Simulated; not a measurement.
Neutral oganesson, configuration [Rn] 5f14 6d10 7p6 7d2 (a chosen configuration; the ground configuration is not known).

All-electron calculation, scalar-relativistic Kohn-Sham, r2SCAN, spin-polarised, spherical densities, finite nucleus; open shells are filled with parallel spins first (spin-orbit coupling, left out, can overturn this in heavy ions); meta-GGA in the generalised Kohn-Sham scheme; Fermi nuclear charge, rms radius 6.14 fm (estimated from 0.836 A^(1/3) + 0.57 fm). Program: a radial shooting solver on a logarithmic mesh with Libxc functionals.

Energy parts (Ry):
part                        energy
total                 -108323.9745
kinetic                151180.6976
electron-nucleus      -295556.7796
Hartree                 37560.3652
exchange-correlation    -1508.2576

Orbitals (lengths in bohr, moments of r in powers of bohr; r(max) is where P^2 peaks; r(90%) holds 90 % of the orbital's charge):
| orbital | occ. | eigenvalue (Ry) | <r^2> | r(max) | <r^4> | r(90%) |
|---|---|---|---|---|---|---|
| 1s down | 1 | -16384.40 | 0.0001153 | 0.004485 | 4.362e-08 | 0.0170 |
| 1s up | 1 | -16384.40 | 0.0001153 | 0.004485 | 4.362e-08 | 0.0170 |
| 2s up | 1 | -3434.974 | 0.001663 | 0.03067 | 5.090e-06 | 0.0591 |
| 2s down | 1 | -3434.974 | 0.001663 | 0.03067 | 5.090e-06 | 0.0591 |
| 2p up | 3 | -2470.525 | 0.001858 | 0.02959 | 7.054e-06 | 0.0640 |
| 2p down | 3 | -2470.524 | 0.001858 | 0.02959 | 7.054e-06 | 0.0640 |
| 3s up | 1 | -935.9255 | 0.01097 | 0.08994 | 0.0001842 | 0.144 |
| 3s down | 1 | -935.9255 | 0.01097 | 0.08994 | 0.0001842 | 0.144 |
| 3p up | 3 | -680.1794 | 0.01389 | 0.1005 | 0.0003033 | 0.164 |
| 3p down | 3 | -680.1793 | 0.01389 | 0.1005 | 0.0003033 | 0.164 |
| 3d up | 5 | -542.0666 | 0.01203 | 0.08396 | 0.0002509 | 0.157 |
| 3d down | 5 | -542.0662 | 0.01203 | 0.08396 | 0.0002509 | 0.157 |
| 4s up | 1 | -277.1138 | 0.04894 | 0.2001 | 0.003412 | 0.298 |
| 4s down | 1 | -277.1135 | 0.04894 | 0.2001 | 0.003412 | 0.298 |
| 4p up | 3 | -194.4875 | 0.06449 | 0.2288 | 0.006000 | 0.343 |
| 4p down | 3 | -194.4874 | 0.06449 | 0.2288 | 0.006000 | 0.343 |
| 4d up | 5 | -141.8885 | 0.06992 | 0.2322 | 0.007365 | 0.363 |
| 4d down | 5 | -141.8882 | 0.06992 | 0.2322 | 0.007365 | 0.363 |
| 4f up | 7 | -95.38100 | 0.06242 | 0.1951 | 0.006485 | 0.353 |
| 4f down | 7 | -95.38070 | 0.06242 | 0.1951 | 0.006485 | 0.353 |
| 5s up | 1 | -77.41169 | 0.1862 | 0.3972 | 0.04785 | 0.573 |
| 5s down | 1 | -77.41083 | 0.1862 | 0.3972 | 0.04786 | 0.573 |
| 5p up | 3 | -49.72000 | 0.2566 | 0.4620 | 0.09191 | 0.675 |
| 5p down | 3 | -49.71933 | 0.2566 | 0.4620 | 0.09191 | 0.675 |
| 5d up | 5 | -30.09169 | 0.3238 | 0.5060 | 0.1516 | 0.767 |
| 5d down | 5 | -30.09122 | 0.3238 | 0.5060 | 0.1516 | 0.767 |
| 6s up | 1 | -17.33965 | 0.7209 | 0.7690 | 0.7177 | 1.13 |
| 6s down | 1 | -17.33799 | 0.7208 | 0.7689 | 0.7176 | 1.13 |
| 5f up | 7 | -12.39505 | 0.4300 | 0.5447 | 0.2937 | 0.908 |
| 5f down | 7 | -12.39431 | 0.4300 | 0.5447 | 0.2936 | 0.908 |
| 6p up | 3 | -9.23111 | 1.112 | 0.9353 | 1.741 | 1.41 |
| 6p down | 3 | -9.22778 | 1.113 | 0.9353 | 1.743 | 1.41 |
| 6d up | 5 | -3.49470 | 1.848 | 1.140 | 5.155 | 1.85 |
| 6d down | 5 | -3.49339 | 1.849 | 1.141 | 5.160 | 1.85 |
| 7p up | 3 | -1.02363 | 6.841 | 2.165 | 70.40 | 3.56 |
| 7p down | 3 | -1.00245 | 6.545 | 2.145 | 63.35 | 3.47 |
| 7d up | 2 | -0.09293 | 30.35 | 3.699 | 1772 | 8.00 |

The highest occupied level is 7d up at -1.264 eV. The density falls to 0.001 e/bohr^3 at r = 5.38 bohr. The electron density at the nucleus is 7.181e+07 e/bohr^3 (large components only). Spin moment in Bohr magnetons: 2. Summed over all electrons, <r^2> = 140.9 bohr^2, which gives a Langevin (diamagnetic) susceptibility term of -112 x 10^-6 cm^3/mol. The spin density at the nucleus is -9.997 e/bohr^3 (1s 0.654, 2s -2.124, 3s 0.583, 4s 1.401, 5s -0.644, 6s -9.867).

Cost: the calculation behind this needed 0.32 s on one thread of Arm Neoverse V2. The host was shared with other jobs.
